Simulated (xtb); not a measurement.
C₃H₆Cl, charge +1, singlet, geometry from GFN2-xTB (a state made from the parent by changing its charge); GFN2-xTB run with xtb.

Input for xtb:
```
$ xtb mol.xyz --gfn 2 --chrg 1 --opt --json

# file mol.xyz
10

C     -1.07175812     0.22592028    -1.22993607
C      0.05452937     0.08696644    -0.32398934
C      1.41248998     0.31471623    -0.78567211
Cl    -0.21158326    -0.33507559     1.24940613
H     -1.38008408     1.28080775    -1.23721118
H     -0.79585246    -0.00096702    -2.26031663
H     -1.94708572    -0.34181909    -0.91872643
H      1.80922614    -0.63456906    -1.17219178
H      2.09125907     0.61704149     0.01054638
H      1.44788511     1.01017346    -1.62441962
```

Task: Predict the main parts of the log of this xtb run.

Result: 
```
   ID    Z sym.   atoms
    1    6 C      1-3
    2   17 Cl     4
    3    1 H      5-10

           -------------------------------------------------
          |                Calculation Setup                |
           -------------------------------------------------

           -------------------------------------------------
          |                 G F N 2 - x T B                 |
           -------------------------------------------------

          ...................................................
          :                      SETUP                      :
          :.................................................:
          :  # basis functions                  28          :
          :  # atomic orbitals                  27          :
          :  # shells                           15          :
          :  # electrons                        24          :
          :  max. iterations                   250          :
          :  Hamiltonian                  GFN2-xTB          :
          :  restarted?                      false          :
          :  GBSA solvation                  false          :
          :  PC potential                    false          :
          :  electronic temp.          300.0000000     K    :
          :  accuracy                    1.0000000          :
          :  -> integral cutoff          0.2500000E+02      :
          :  -> integral neglect         0.1000000E-07      :
          :  -> SCF convergence          0.1000000E-05 Eh   :
          :  -> wf. convergence          0.1000000E-03 e    :
          :  Broyden damping             0.4000000          :
          :  net charge                          1          :
          :  unpaired electrons                  0          :
          ...................................................

 iter      E             dE          RMSdq      gap      omega  full diag
   1    -13.6515012 -0.136515E+02  0.408E+00    3.13       0.0  T
   2    -13.6867406 -0.352395E-01  0.242E+00    2.39       1.0  T
   3    -13.6981786 -0.114379E-01  0.177E+00    3.23       1.0  T
   4    -13.7059122 -0.773365E-02  0.571E-01    2.99       1.0  T
   5    -13.7063368 -0.424634E-03  0.243E-01    2.94       1.0  T
   6    -13.7064729 -0.136010E-03  0.182E-01    2.92       1.0  T
   7    -13.7066247 -0.151876E-03  0.673E-02    2.94       1.0  T
   8    -13.7066322 -0.747999E-05  0.312E-02    2.95       1.0  T
   9    -13.7066371 -0.486840E-05  0.622E-03    2.95       5.1  T
  10    -13.7066372 -0.128527E-06  0.123E-03    2.95      25.6  T
  11    -13.7066372 -0.854075E-08  0.226E-04    2.95     140.1  T
  12    -13.7066372 -0.109923E-09  0.344E-05    2.95     920.4  T

   *** convergence criteria satisfied after 12 iterations ***

         :::::::::::::::::::::::::::::::::::::::::::::::::::::
         ::                     SUMMARY                     ::
         :::::::::::::::::::::::::::::::::::::::::::::::::::::
         :: total energy             -13.551854900906 Eh    ::
         :: gradient norm              0.000041861791 Eh/a0 ::
         :: HOMO-LUMO gap              2.948517141528 eV    ::
         ::.................................................::
         :: SCC energy               -13.706634257239 Eh    ::
         :: -> isotropic ES            0.107465483245 Eh    ::
         :: -> anisotropic ES         -0.022260565740 Eh    ::
         :: -> anisotropic XC          0.002792552292 Eh    ::
         :: -> dispersion             -0.004080943750 Eh    ::
         :: repulsion energy           0.154779356332 Eh    ::
         :: add. restraining           0.000000000000 Eh    ::
         :: total charge               1.000000000000 e     ::
         :::::::::::::::::::::::::::::::::::::::::::::::::::::

      -----------------------------------------------------------
     |                   =====================                   |
     |                        A N C O P T                        |
     |                   =====================                   |
     |               Approximate Normal Coordinate               |
     |                Rational Function Optimizer                |
      -----------------------------------------------------------
      -----------------------------------------------------------
     |                   =====================                   |
     |                        A N C O P T                        |
     |                   =====================                   |
     |               Approximate Normal Coordinate               |
     |                Rational Function Optimizer                |
      -----------------------------------------------------------

          ...................................................
          :                      SETUP                      :
          :.................................................:
          :   optimization level            normal          :
          :   max. optcycles                   200          :
          :   ANC micro-cycles                  20          :
          :   degrees of freedom                24          :
          :.................................................:
          :   RF solver                   davidson          :
          :   write xtbopt.log                true          :
          :   linear?                        false          :
          :   energy convergence         0.5000000E-05 Eh   :
          :   grad. convergence          0.1000000E-02 Eh/α :
          :   maxmium RF displ.          1.0000000          :
          :   Hlow (freq-cutoff)         0.1000000E-01      :
          :   Hmax (freq-cutoff)         5.0000000          :
          :   S6 in model hess.         20.0000000          :
          ...................................................

generating ANC from exact Hessian ...
Using Lindh-Hessian (1995)
 Shifting diagonal of input Hessian by    0.0000000000000000
 Lowest  eigenvalues of input Hessian
[...]
 * total energy  :   -13.5518549 Eh     change       -0.4119372E-11 Eh
   *** GEOMETRY OPTIMIZATION CONVERGED AFTER 1 ITERATIONS ***
[...]

         :::::::::::::::::::::::::::::::::::::::::::::::::::::
         ::                     SUMMARY                     ::
         :::::::::::::::::::::::::::::::::::::::::::::::::::::
         :: total energy             -13.551854900910 Eh    ::
         :: gradient norm              0.000042344468 Eh/a0 ::
         :: HOMO-LUMO gap              2.948510181939 eV    ::
         ::.................................................::
         :: SCC energy               -13.706634257243 Eh    ::
         :: -> isotropic ES            0.107465501181 Eh    ::
         :: -> anisotropic ES         -0.022260398240 Eh    ::
         :: -> anisotropic XC          0.002792696681 Eh    ::
         :: -> dispersion             -0.004080944891 Eh    ::
         :: repulsion energy           0.154779356332 Eh    ::
         :: add. restraining           0.000000000000 Eh    ::
         :: total charge               1.000000000000 e     ::
         :::::::::::::::::::::::::::::::::::::::::::::::::::::

           -------------------------------------------------
          |                Property Printout                |
           -------------------------------------------------

    * Orbital Energies and Occupations

         #    Occupation            Energy/Eh            Energy/eV
      -------------------------------------------------------------
         1        2.0000           -1.2677029             -34.4960
         2        2.0000           -0.8764810             -23.8503
         3        2.0000           -0.8329564             -22.6659
         4        2.0000           -0.7830869             -21.3089
         5        2.0000           -0.7436584             -20.2360
         6        2.0000           -0.7415270             -20.1780
         7        2.0000           -0.7285277             -19.8242
         8        2.0000           -0.6782505             -18.4561
         9        2.0000           -0.6736501             -18.3310
        10        2.0000           -0.6681687             -18.1818
        11        2.0000           -0.6646057             -18.0848
        12        2.0000           -0.6419990             -17.4697 (HOMO)
        13                         -0.5336432             -14.5212 (LUMO)
        14                         -0.3298612              -8.9760
        15                         -0.2170566              -5.9064
        16                         -0.2104817              -5.7275
        17                         -0.2103735              -5.7246
        18                         -0.1982050              -5.3934
        19                         -0.0849789              -2.3124
        20                         -0.0533246              -1.4510
        21                         -0.0240717              -0.6550
        22                         -0.0123416              -0.3358
        23                         -0.0062491              -0.1700
       ...                                ...                  ...
        27                          0.1598439               4.3496
      -------------------------------------------------------------
                  HL-Gap            0.1083558 Eh            2.9485 eV
             Fermi-level           -0.5878211 Eh          -15.9954 eV

     #   Z          covCN         q      C6AA      α(0)
     1   6 C        3.797    -0.167    23.752     6.939
     2   6 C        2.851     0.195    23.850     8.004
     3   6 C        3.797    -0.167    23.755     6.940
     4  17 Cl       0.979     0.145    94.946    14.907
     5   1 H        0.923     0.194     1.131     1.663
     6   1 H        0.924     0.157     1.349     1.816
     7   1 H        0.925     0.147     1.411     1.858
     8   1 H        0.923     0.194     1.132     1.664
     9   1 H        0.925     0.149     1.401     1.851
    10   1 H        0.925     0.155     1.361     1.824

 Mol. C6AA /au·bohr⁶  :        971.357561
 Mol. C8AA /au·bohr⁸  :      27287.004781
 Mol. α(0) /au        :         47.466318

Wiberg/Mayer (AO) data.
largest (>0.10) Wiberg bond orders for each atom

 ---------------------------------------------------------------------------
     #   Z sym  total        # sym  WBO       # sym  WBO       # sym  WBO
 ---------------------------------------------------------------------------
     1   6 C    3.963 --     2 C    1.165     7 H    0.944     6 H    0.927
                             5 H    0.841
     2   6 C    3.863 --     4 Cl   1.370     1 C    1.165     3 C    1.164
     3   6 C    3.963 --     2 C    1.164     9 H    0.941    10 H    0.931
                             8 H    0.841
     4  17 Cl   1.597 --     2 C    1.370
     5   1 H    0.962 --     1 C    0.841
     6   1 H    0.976 --     1 C    0.927
     7   1 H    0.978 --     1 C    0.944
     8   1 H    0.963 --     3 C    0.841
     9   1 H    0.978 --     3 C    0.941
    10   1 H    0.976 --     3 C    0.931
 ---------------------------------------------------------------------------

Topologies differ in total number of bonds
Writing topology from bond orders to xtbtopo.mol

molecular dipole:
                 x           y           z       tot (Debye)
 q only:        0.244       0.379      -1.417
   full:        0.135       0.205      -0.769       2.052
molecular quadrupole (traceless):
                xx          xy          yy          xz          yz          zz
 q only:        3.258      -0.383      -4.750       0.150      -1.863       1.493
  q+dip:        1.819      -0.479      -5.178      -0.483      -2.573       3.359
   full:        1.186      -0.595      -4.597      -0.629      -2.449       3.412

optimized geometry written to: xtbopt.xyz

           -------------------------------------------------
          | TOTAL ENERGY              -13.551854900910 Eh   |
          | GRADIENT NORM               0.000042344468 Eh/α |
          | HOMO-LUMO GAP               2.948510181939 eV   |
           -------------------------------------------------
```
